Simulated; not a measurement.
Values are calculated unless marked as measured or tabulated.
Problem. The mean radii <r> (bohr) of the occupied orbitals of an atom or ion are listed with their occupations. Level of theory: scalar-relativistic Kohn-Sham, exchange-only r2SCAN, spin-unpolarised, spherical densities, finite nucleus; meta-GGA in the generalised Kohn-Sham scheme; Fermi nuclear charge, rms radius of each element as measured or else 0.836 A^(1/3) + 0.57 fm (a radial shooting solver on a logarithmic mesh with Libxc functionals).

| orbital | occ. | <r> |
|---|---|---|
| 1s | 2 | 0.008800 |
| 2s | 2 | 0.03706 |
| 2p | 6 | 0.03876 |
| 3s | 2 | 0.09756 |
| 3p | 6 | 0.1092 |
| 3d | 10 | 0.1015 |
| 4s | 2 | 0.2081 |
| 4p | 6 | 0.2382 |
| 4d | 10 | 0.2467 |
| 4f | 14 | 0.2331 |
| 5s | 2 | 0.4083 |
| 5p | 6 | 0.4785 |
| 5d | 10 | 0.5352 |
| 6s | 2 | 0.8060 |
| 5f | 14 | 0.6111 |
| 6p | 6 | 1.002 |
| 6d | 10 | 1.291 |
| 7s | 1 | 1.785 |
| 7p | 6 | 2.540 |
| 7d | 1 | 9.790 |

Name the element and its charge.

Solution. Z = 118, oganesson, charge 0: Og in [Rn] 5f14 6d10 7s1 7p6 7d1. The 1s radius gives Z: for a bare nucleus <r> = (2 gamma + 1)/(2Z) with gamma = sqrt(1 - (Z/c)^2), 0.008546 bohr for Z = 118, and screening makes it slightly larger (0.008800 here). The occupations add up to 118, and the charge is Z minus that.

Time and hardware: the calculation behind this needed 0.19 s (wall time) on one thread (processor not recorded).
